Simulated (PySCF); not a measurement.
**CH6GeO3**

The system: CH6GeO3, a small molecule; neutral, singlet. The structure, one conformer, was relaxed in the gas phase by PBE0-D3(BJ)/def2-SVP. No frequency run checks that it is a minimum.

SMILES: C[O][GeH]([OH])[OH]

Coordinates in Å:
```
Ge1     0.861   -0.336   -0.555
O2      2.237   -1.124    0.212
O3     -0.378   -0.419    0.709
C4     -1.635    0.179    0.532
O5      1.254    1.339   -0.942
H6      0.425   -0.978   -1.870
H7      1.991   -1.446    1.088
H8     -2.229    0.020    1.445
H9     -2.197   -0.259   -0.314
H10    -1.559    1.269    0.360
H11     1.737    1.777   -0.232
```

Shieldings: GIAO PBE0/pcSseg-2. Shifts are against computed references at the same level: C TMS (σ 184.1 ppm), H TMS (σ 31.24 ppm). Core levels by delta-SCF with SCAN, pcX-2 on the ionised atom and pcseg-1 elsewhere, spin-free X2C; from the vacuum level, for chosen atoms.

Task: Give the shieldings and core levels atom by atom.

Result: 
```csv
atoms,bonded to,σ (ppm),δ (ppm),core level (eV)
Ge1,3 O + 1 H,1334.0,-,-
O2,1 Ge + 1 H,284.5,-,1s 538.38
O3,1 C + 1 Ge,288.2,-,1s 537.89
C4,1 O + 3 H,129.8,54.3,1s 292.39
O5,1 Ge + 1 H,278.2,-,1s 538.31
H6,1 Ge,25.71,5.53,-
H7,1 O,30.16,1.09,-
H8 H9 H10,1 C,27.59,3.66,-
H11,1 O,30.39,0.85,-
```

Values are those of this one static structure, with the three H of a rotating XH3 group averaged; atoms that internal rotation interchanges would show their mean in an NMR spectrum.

Task: Which of O2, O3, O5 holds its core electrons tightest, and by how much against the loosest?

Result: O2 (bonded to 1 Ge + 1 H), by 0.49 eV over O3 (bonded to 1 C + 1 Ge).

Task: By CAM-B3LYP/def2-SVPD (TDDFT singlets, Tamm-Dancoff triplets, ionisation by delta-SCF), where does absorption start, and what does vertical ionisation take?

Result: The lowest singlet lies at 7.33 eV (f 0.005), the strongest of the first 6 at 7.93 eV (f 0.063), the lowest triplet at 6.95 eV; vertical ionisation takes 10.70 eV.

Shieldings and excitations lack spin-orbit coupling, which matters at and next to atoms heavier than Zn.

The 3 runs behind this took 3.5 min in all, one thread each of Arm Neoverse V2 on a shared host, launched as `OMP_NUM_THREADS=1 python cluster_run.py task.json out`.
